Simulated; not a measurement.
A set of 12 reactions (substitution), with CCSD(T)/CBS values in kJ/mol:

```json
{"reaction": "`C[CH]([GeH3])Br` + HCl → `CC(Cl)Br` + GeH₄", "ΔE": "50.0"}
{"reaction": "`[CH3][Al]1[CH2][SiH2]1` + `NC(O)(O)F` → `COC(N)(O)F` + `[CH2]1[AlH][SiH2]1`", "ΔE": "94.4"}
{"reaction": "`CB(C)C[SiH3]` + H₂S → `CB(C)CS` + SiH₄", "ΔE": "56.2"}
{"reaction": "`C=CSC[SiH3]` + `FCS` → `FCSC[SiH3]` + `C=CS`", "ΔE": "-1.3"}
{"reaction": "`C=CCB(C)F` + `O[Si](O)(O)O` → `C=CO[Si](O)(O)O` + `CB(C)F`", "ΔE": "34.1"}
{"reaction": "`c1cc[c]([SnH2][c]2ccccc2)cc1` + H–F → `Fc1ccccc1` + `[SnH3][c]1ccccc1`", "ΔE": "70.7"}
{"reaction": "`C[N]([SiH3])[AlH][F]` + `C[O][Sn][OH]` → `C[O][Sn][O]C` + `[F][AlH][NH][SiH3]`", "ΔE": "15.8"}
{"reaction": "`CC(C)O[SiH2]Cl` + `CCNC` → `CCN(C)C` + `CCO[SiH2]Cl`", "ΔE": "35.7"}
{"reaction": "`[AlH2][BH]CCl` + H–F → `FC[BH][AlH2]` + HCl", "ΔE": "18.9"}
{"reaction": "`C[N](C)[SnH2][OH]` + `[OH][In]([F])[F]` → `C[O][In]([F])[F]` + `C[NH][SnH2][OH]`", "ΔE": "35.9"}
{"reaction": "`CC(C)O[SiH2]Cl` + `C=NC(=N)O` → `C=N/C(O)=N\\C` + `CCO[SiH2]Cl`", "ΔE": "46.2"}
{"reaction": "`FC[SiH2]CF` + `OB[SiH3]` → `FCOB[SiH3]` + `FC[SiH3]`", "ΔE": "37.1"}
```

Program: an electronic-structure code. Geometries: PBE0-D4/def2-TZVP. ΔE: electronic, gas phase. CCSD(T)/CBS adds triple-zeta CCSD(T) − MP2 to the extrapolated MP2 energy (def2 sets, frozen cores). This one scheme is used for every species. Functionals use def2-TZVPP. B3LYP here is the variant with VWN-RPA as its local correlation; programs differ in this. Elements past krypton have def2 core potentials. For Br, Ge, In, Sn outer-core shells are correlated without core-valence functions, which leaves a few kJ/mol of doubt a bond. Scalar relativity is left out up to krypton. One conformer a species, not always the lowest. Close contacts that the SMILES don't draw, and that count in the energies: S···B 2.35 Å in `CB(C)CS`; Cl···B 2.18 Å in `[AlH2][BH]CCl`; Al···F 2.14 Å in `FC[BH][AlH2]`.

Question: Give the mean, mean absolute and largest difference (level minus CCSD(T)/CBS, kJ/mol) for: PBE-D4, B3LYP-D4, ωB97X-V, ωB97M-V, PBE, r2SCAN, PBE0, B3LYP, CCSD/def2-TZVPP, CCSD(T)/def2-TZVPP, MP2/def2-QZVPP, SCS-MP2/def2-QZVPP, HF/CBS(def2), MP2/CBS(def2). (An estimate is asked.)

Answer: the program gave:
| level | mean | mean absolute | largest |
| --- | --- | --- | --- |
| PBE-D4 | -6.1 | 6.3 | -29.0 |
| B3LYP-D4 | -7.5 | 7.6 | -26.2 |
| ωB97X-V | -7.4 | 7.5 | -31.9 |
| ωB97M-V | -5.0 | 5.2 | -28.1 |
| PBE | -8.1 | 8.7 | -42.2 |
| r2SCAN | -7.3 | 7.7 | -39.2 |
| PBE0 | -6.0 | 6.5 | -37.6 |
| B3LYP | -10.6 | 10.6 | -46.5 |
| CCSD/def2-TZVPP | -2.7 | 3.4 | -13.5 |
| CCSD(T)/def2-TZVPP | -1.9 | 2.2 | -7.4 |
| MP2/def2-QZVPP | 4.2 | 4.8 | 18.1 |
| SCS-MP2/def2-QZVPP | -0.3 | 1.6 | 4.1 |
| HF/CBS(def2) | -12.4 | 14.4 | -48.3 |
| MP2/CBS(def2) | 5.0 | 5.4 | 21.0 |

The largest T1 diagnostic in the set is 0.018, for `[OH][In]([F])[F]` (customary mark 0.02).

CCSD(T)/CBS is a level of theory with its own doubt, and the functionals carry their triple-zeta basis error, so these figures describe this set and don't rank the functionals.

Wall times of runs on species here (2 to 25 atoms): PBE-D4/def2-TZVPP single point (44 runs), 0.2 to 17 s each on 2 to 11 threads, plus one NVIDIA H100 GPU for 5 of the runs; B3LYP-D4/def2-TZVPP single point (44 runs), 0.25 to 19 s each on 2 to 11 threads, plus one NVIDIA H100 GPU for 5 of the runs; B97M-V/def2-TZVPP single point (33 runs), 0.45 to 21 s each on 2 to 11 threads, plus one NVIDIA H100 GPU for 2 of the runs; CCSD(T)/def2-QZVPP single point (8 runs), 0.75 s to 5.6 min each on 2 to 4 threads, plus one NVIDIA H100 GPU for 2 of the runs; PBE0-D4/def2-TZVP relaxation (44 runs), 0.6 s to 3.3 min each on 2 to 11 threads, plus one NVIDIA H100 GPU for 7 of the runs; PBE0-D4/def2-TZVP vibrational analysis (32 runs), 1.2 s to 5.1 min each on 2 to 4 threads, plus one NVIDIA H100 GPU for 2 of the runs. They ran on various AMD EPYC, Arm Neoverse and Intel Xeon processors (where recorded). Some hosts and some GPUs were shared with other jobs. The program was a development build.
